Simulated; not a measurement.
Reactions of CH$_{7}$ClOSi$_{2}$ (`O[SiH2][SiH2]CCl`).

Computed with an electronic-structure code on PBE0-D4/def2-TZVP structures; ΔE is electronic, products minus reactants. CCSD(T)/CBS is the MP2 limit (def2-TZVPP, def2-QZVPP) plus CCSD(T) − MP2 in def2-TZVPP, frozen cores. This one scheme is used for every species. For Se outer-core shells are correlated without core-valence functions, which leaves a few kJ/mol of doubt a bond. Scalar relativity is left out up to krypton. One conformer a species, not always the lowest.

(1) Order these by ΔE at CCSD(T)/CBS, lowest first. (Estimate.)
A. `O[SiH2][SiH2]CCl` + H–F → `FCCl` + `O[SiH2][SiH3]`
B. `O[SiH2][SiH2]CCl` + H₂Se → `ClC[SiH2][SeH]` + `O[SiH3]`
C. `O[SiH2][SiH2]CCl` → `C[SiH](Cl)[SiH2]O`
D. `O[SiH2][SiH2]CCl` + `[ZnH2]` → `O[SiH2][SiH2][ZnH]` + `CCl`
E. `O[SiH2][SiH2]CCl` + HCl → `ClC[SiH2]Cl` + `O[SiH3]`
F. `O[SiH2][SiH2]CCl` + H₂O → `O[SiH2][SiH2]O` + `CCl`
G. `O[SiH2][SiH2]CCl` + H₂ → `[SiH3][SiH2]CCl` + H₂O
H. `O[SiH2][SiH2]CCl` + H₂S → `S[SiH2][SiH2]CCl` + H₂O

Largest T1 diagnostic: 0.016, for `[ZnH2]`.

Answers

(1) C (-179.3 kJ/mol), E (-108.1 kJ/mol), F (-86.9 kJ/mol), B (-75.8 kJ/mol), D (-45.2 kJ/mol), H (+19.4 kJ/mol), G (+54.5 kJ/mol), A (+77.9 kJ/mol).

Wall-clock times of runs on species here (2 to 12 atoms): PBE0-D4/def2-TZVPP single point (19 runs), 0.05 to 7.5 s each; MP2/def2-QZVPP single point (9 runs), 4.3 to 39 s each. They ran on 2 to 4 threads of various AMD EPYC, Arm Neoverse and Intel Xeon processors (where recorded). Some hosts were shared with other jobs. The program was a development build.
